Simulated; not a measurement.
Calculated with an electronic-structure code (gas phase, PBE0-D4/def2-TZVP geometries, no zero-point term in ΔE). CCSD(T)/CBS adds triple-zeta CCSD(T) − MP2 to the extrapolated MP2 energy (def2 sets, frozen cores). This one scheme is used for every species. DFT in def2-TZVPP. B3LYP here is the variant with VWN-RPA as its local correlation; programs differ in this. For Se outer-core shells are correlated without core-valence functions, which leaves a few kJ/mol of doubt a bond. Scalar relativity is left out up to krypton. Each species was taken in one conformer, which may not be the lowest.

Reaction (cleavage of the B–Al bond): `CC[BH][AlH][CH3]` + H₂Se → `CCB[SeH]` + `[CH3][AlH2]`

```json
{"level": "ωB97X-V", "ΔE (eV)": "-1.32"}
{"level": "B2PLYP", "ΔE (eV)": "-1.38"}
{"level": "PBE0", "ΔE (eV)": "-1.32"}
{"level": "B3LYP", "ΔE (eV)": "-1.33"}
{"level": "MP2/def2-TZVPP", "ΔE (eV)": "-1.46"}
{"level": "SCS-MP2/def2-TZVPP", "ΔE (eV)": "-1.41"}
{"level": "CCSD/def2-TZVPP", "ΔE (eV)": "-1.34"}
{"level": "HF/def2-QZVPP", "ΔE (eV)": "-1.33"}
```

(1) What does CCSD(T)/CBS give? (Estimate.)

Largest T1 diagnostic among the species: 0.011.

Results:

(1) The calculation gave: -1.36 eV. The listed levels differ from it by 0.04, -0.02, 0.04, 0.03, -0.10, -0.05, 0.02, 0.03 eV.

CCSD(T)/CBS has its own doubt, a few kJ/mol and more with outer-core shells, so smaller differences from it don't rank the levels.

Wall-clock times of runs on species here (3 to 15 atoms): PBE0-D4/def2-TZVPP single point (4 runs), 0.56 to 4.1 s each on 2 to 4 threads; CCSD(T)/def2-QZVPP single point (2 runs), 7.5 s to 6.2 min each on 2 threads. They ran on AMD EPYC 7R13 or Arm Neoverse V1 (where recorded). Some hosts were shared, and the program was a development build.
